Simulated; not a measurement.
Calculated with an electronic-structure code (gas phase, PBE0-D4/def2-TZVP geometries, no zero-point term in ΔE). CBS: MP2 limit from def2 TZ/QZ plus the TZ coupled-cluster correction, frozen cores. Functionals use def2-TZVPP. For Ga, Se outer-core shells are correlated without core-valence functions, which leaves a few kJ/mol of doubt a bond. Scalar relativity is left out up to krypton. Each species was taken in one conformer, which may not be the lowest. Close contacts that the SMILES don't draw, and that count in the energies: Ga···O 2.10 Å in `[CH3][Al]([OH])[Se][GaH2]`.

`[F][GaH][GaH2]` + `[CH3][Al]([OH])[SeH]` → `[CH3][Al]([OH])[Se][GaH2]` + `[F][GaH2]`  (cleavage of the Ga–Ga bond)

```json
{"species": "`[F][GaH][GaH2]`", "PBE energy (Eh)": "-3950.73909"}
{"species": "`[CH3][Al]([OH])[SeH]`", "PBE energy (Eh)": "-2759.85751"}
{"species": "`[CH3][Al]([OH])[Se][GaH2]`", "PBE energy (Eh)": "-4685.05602"}
{"species": "`[F][GaH2]`", "PBE energy (Eh)": "-2025.57608"}
```

Q: Work out ΔE.

A: ΔE = (-4685.05602) + (-2025.57608) − (-3950.73909) − (-2759.85751) = -0.03550 Eh = -22.3 kcal/mol. CCSD(T)/CBS gives -26.9 kcal/mol.

Largest T1 diagnostic among the species: 0.014.

In def2-TZVPP, CCSD(T) changes the Hartree–Fock value by −1.8 kcal/mol (the triples alone add −0.8 kcal/mol) and MP2 changes it by −4.1 kcal/mol. From BLYP to BHLYP (50 % exact exchange), in def2-TZVPP and without D4, ΔE moves by −6.1 kcal/mol.

Wall times of runs on species here (4 to 11 atoms): PBE0-D4/def2-TZVPP single point (4 runs), 2.5 to 7 s each on 2 to 4 threads, plus one NVIDIA H100 GPU for one of the runs; PBE0-D4/def2-TZVP vibrational analysis (4 runs), 27 s to 3.2 min each on 2 to 4 threads, plus one NVIDIA H100 GPU for one of the runs. They ran on AMD EPYC 7R13 or Arm Neoverse V1 (where recorded). Some hosts and some GPUs were shared, so the times are rough. The program was a development build.
